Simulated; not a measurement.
Results of a calculation; reference values are marked as such.
Am2+, configuration [Hg] 5f7 6p5 7p1 (not the ground configuration). Code: a radial shooting solver on a logarithmic mesh with Libxc functionals. Model: scalar-relativistic Kohn-Sham, PBE, spin-polarised, spherical densities, point nucleus; open shells are filled with parallel spins first (spin-orbit coupling, left out, can overturn this in heavy ions).

Local quantities along the radius. ELF = 1/(1 + alpha^2) is the electron localisation function; alpha = (tau - tau_W)/tau_unif compares the Pauli kinetic energy density with that of the uniform gas (summed over spins); 4 pi r^2 rho is in e/bohr. tau is taken from the large components.

r (bohr),ELF,alpha,4 pi r^2 rho
0.001181,1.000,0.02206,32.54
0.001626,0.999,0.02715,47.27
0.002257,0.999,0.03566,66.99
0.003108,0.997,0.05028,89.91
0.00428,0.994,0.07829,113.5
0.005894,0.981,0.1382,132.0
0.008117,0.927,0.2810,138.8
0.01118,0.715,0.6317,131.7
0.01539,0.395,1.237,121.6
0.0212,0.368,1.310,130.4
0.02943,0.630,0.7661,165.9
0.04053,0.744,0.5871,188.6
0.05581,0.523,0.9547,165.5
0.07686,0.365,1.320,151.0
0.1058,0.656,0.7247,180.5
0.1458,0.596,0.8242,154.5
0.2007,0.321,1.456,113.6
0.2764,0.682,0.6825,133.5
0.3837,0.562,0.8820,87.78
0.5285,0.332,1.418,46.23
0.7278,0.646,0.7396,39.77
1.002,0.471,1.059,23.17
1.38,0.503,0.9942,12.78
1.901,0.508,0.9832,5.755
2.618,0.114,2.786,1.432
3.605,0.090,3.175,0.4636
5.004,0.361,1.330,0.2258
6.891,0.108,2.875,0.03945
9.49,0.002,20.46,0.001474

On this mesh the ELF has minima near r = 0.018, 0.077, 0.20, 0.53, 1.2, 3.1 bohr, which separate the shells, and maxima near 0.041 (0.74), 0.12 (0.70), 0.33 (0.70), 0.73 (0.65), 1.6 (0.56), 5.0 (0.36).

Self-consistent cycle (total energy in hartree, residual of the potential): 1: -30372.32964, 2e+01; 2: -30387.66587, 1e+01; 3: -30389.49556, 1e+00; 4: -30388.97482, 6e-01; 5: -30389.03292, 2e-01; 6: -30389.05783, 6e-02; 7: -30389.05956, 4e-03; 8: -30389.05958, 3e-03; 9: -30389.05960, 4e-04; 10: -30389.05960, 2e-04; 11: -30389.05960, 3e-05; 12: -30389.05960, 2e-05; 13: -30389.05960, 3e-08; 14: -30389.05960, 1e-08.

Timing: the run behind this took 0.38 s on one thread of Arm Neoverse V2. The host was shared with other jobs.
